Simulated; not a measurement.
**MP2, SCS-MP2 and SOS-MP2 from spin components**

System: CH$_{4}$N (SMILES [CH2-]N), charge -1, singlet, geometry from GFN2-xTB (a gas-phase anion, which may not be bound at this level). Level: MP2/def2-SVP. Sums are taken with unrounded values, so a last digit can differ.

Input for the program:
Input:
```yaml
crystal:
  periodic: [false, false, false]
  atoms:
    - {symbol: C, position_ang: [-0.08198403, 0.82858640, -0.00681169]}
    - {symbol: N, position_ang: [0.04689124, -0.73190230, 0.00619811]}
    - {symbol: H, position_ang: [-0.49812098, -1.02854792, 0.82390464]}
    - {symbol: H, position_ang: [-0.50963896, -1.04302318, -0.79826373]}
    - {symbol: H, position_ang: [0.59202741, 1.11962037, 0.87526805]}
    - {symbol: H, position_ang: [0.57939804, 1.10374838, -0.90342560]}
basis:
  gaussian:
    orbitals: def2-SVP
total_charge: -1
magnetization: {spin_polarized: false}
correlation: {method: mp2}
```

It gave an SCF energy of -94.422571 Eh, a same-spin correlation energy of -0.074708 Eh and an opposite-spin one of -0.253272 Eh.

Q: Work out the MP2, SCS-MP2 (6/5 and 1/3) and SOS-MP2 (1.3 and 0) correlation and total energies.

A: MP2: -0.253272 + (-0.074708) = -0.327980 Eh, total -94.750551 Eh, as the program printed. SCS-MP2: 1.2 × (-0.253272) + (-0.074708)/3 = -0.328829 Eh, total -94.751400 Eh. SOS-MP2: 1.3 × (-0.253272) = -0.329254 Eh, total -94.751824 Eh. Opposite spins carry 77 % of the MP2 correlation; same-spin pairs are already kept apart by exchange.
